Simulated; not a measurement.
Reactions of H3InS3, SMILES `[SH][In]([SH])[SH]`.

Gas-phase electronic energies from the program, PBE0-D4/def2-TZVP geometries. CCSD(T)/CBS adds triple-zeta CCSD(T) − MP2 to the extrapolated MP2 energy (def2 sets, frozen cores). This one scheme is used for every species. def2 core potentials past Kr. For Br, Cd, Ga, In, Se, Zr outer-core shells are correlated without core-valence functions, which leaves a few kJ/mol of doubt a bond. Scalar relativity is left out up to krypton. One conformer a species, not always the lowest.

| reaction | MP2/CBS(def2) (kJ/mol) | CCSD(T)/CBS(def2) (kJ/mol) |
| --- | --- | --- |
| `[SH][In]([SH])[SH]` + CH₃NH₂ → `[CH3][In]([SH])[SH]` + `NS` | 122 | 120 |
| `[SH][In]([SH])[SH]` + `FC([SiH3])Br` → `[SH][In]([SH])[Br]` + `FC([SiH3])S` | -58 | -58 |
| `[SH][In]([SH])[SH]` + `NC(O)=[Se]` → `[NH2][In]([SH])[SH]` + `OC(S)=[Se]` | 119 | 123 |
| `[SH][In]([SH])[SH]` + `C=C1C=C1Cl` → `[SH][In]([SH])[Cl]` + `C=C1C=C1S` | -67 | -66 |
| `[SH][In]([SH])[SH]` + `O=[C](O)[GaH2]` → `[OH][In]([SH])[SH]` + `O=[C](S)[GaH2]` | 94 | 94 |
| `[SH][In]([SH])[SH]` + `[CH3][Cd][OH]` → `[OH][In]([SH])[SH]` + `[CH3][Cd][SH]` | -17 | -18 |
| `[SH][In]([SH])[SH]` + `[CH3][AlH][OH]` → `[SH][InH][SH]` + `[CH3][Al]([OH])[SH]` | -28 | -31 |
| `[SH][In]([SH])[SH]` + `Cl[Si]Br` → `[SH][In]([SH])[Br]` + `S[Si]Cl` | -23 | -23 |
| `[SH][In]([SH])[SH]` + `[F][Zr]([SH])([SH])[SH]` → `[F][In]([SH])[SH]` + `[SH][Zr]([SH])([SH])[SH]` | 103 | 108 |
| `[SH][In]([SH])[SH]` + `CO[SiH2][SiH](O)F` → `C[O][In]([SH])[SH]` + `O[SiH](F)[SiH2]S` | 88 | 86 |

Largest T1 diagnostic: 0.019, for `[SH][Zr]([SH])([SH])[SH]`.

Wall-clock times of runs on species here (3 to 13 atoms): PBE0-D4/def2-TZVP relaxation (29 runs), 2.1 s to 3.5 min each on 2 to 4 threads, plus one NVIDIA H100 GPU for 2 of the runs; PBE0-D4/def2-TZVP vibrational analysis (26 runs), 4.3 s to 4 min each on 2 to 4 threads, plus one NVIDIA H100 GPU for one of the runs. They ran on various AMD EPYC, Arm Neoverse and Intel Xeon processors (where recorded). Some hosts and some GPUs were shared, so the times are rough. The program was a development build.
